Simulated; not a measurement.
The numbers below are computed, except where a source is named.
Db XIV, configuration [Rn] 5f6. Code: a radial shooting solver on a logarithmic mesh with Libxc functionals. Model: non-relativistic Kohn-Sham, TPSS, spin-polarised, spherical densities, point nucleus; open shells are filled with parallel spins first (spin-orbit coupling, left out, can overturn this in heavy ions); meta-GGA in the generalised Kohn-Sham scheme; relativity is left out, which matters for an element this heavy.

Radial electron density D(r) = 4 pi r^2 rho(r):

```
   r/bohr * D(r) (the largest magnitude, 200, reaches the edge; | marks zero)
0.0008493 | *
 0.001133 |  *
 0.001511 |    *
 0.002015 |       *
 0.002688 |           *
 0.003585 |                 *
 0.004781 |                       *
 0.006377 |                              *
 0.008505 |                                   *
  0.01134 |                                     *
  0.01513 |                                   *
  0.02018 |                                   *
  0.02691 |                                         *
   0.0359 |                                                   *
  0.04788 |                                                      *
  0.06386 |                                                *
  0.08517 |                                                 *
   0.1136 |                                                      *
   0.1515 |                                           *
   0.2021 |                                       *
   0.2695 |                                         *
   0.3595 |                       *
   0.4794 |               *
   0.6395 |              *
   0.8529 |       *
    1.138 |   *
    1.517 | *
    2.024 *
    2.699 *
```

D(r) has 5 maxima, at r = 0.0109, 0.0446, 0.109, 0.247, 0.554 bohr, and minima at 0.0180, 0.0714, 0.185, 0.468 bohr, inside which lie 1.88, 11.36, 31.27, 62.18 electrons.

Time and hardware: the calculation behind this needed 0.23 s of wall time on one thread (processor not recorded).
